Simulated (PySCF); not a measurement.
**How methods differ on the ionisation energy of Ra⁴⁹⁺**

Ra⁴⁹⁺ [Kr] 4d3 (4F) → Ra⁵⁰⁺ [Kr] 4d2 (3F), as a difference of total energies. Computed with PySCF 2.14 in an uncontracted even-tempered set (18 s from 6.1 bohr⁻², ratio 2.5; 14 p from 8 bohr⁻², ratio 2.5; 8 d from 8 bohr⁻², ratio 2.5; 4 f from 34 bohr⁻², ratio 2.7; 3 g from 51 bohr⁻², ratio 2.7), with scalar relativity by spin-free X2C-1e. The calculations carry no spin-orbit coupling.

```
   method  ionisation energy (eV)
      UHF                  2710.1
BHandHLYP                  2711.6
    TPSSh                  2711.3
```

Spin-orbit coupling is strong in these open shells (close to jj coupling). The scalar numbers leave it out and a first-order estimate fails, so it can dominate the gap to the real levels.

Breit and QED terms and the two-electron picture change are absent.

For comparison: 2731 ± 4 eV (theoretical estimate listed by NIST; NIST Atomic Spectra Database, ionization energies).
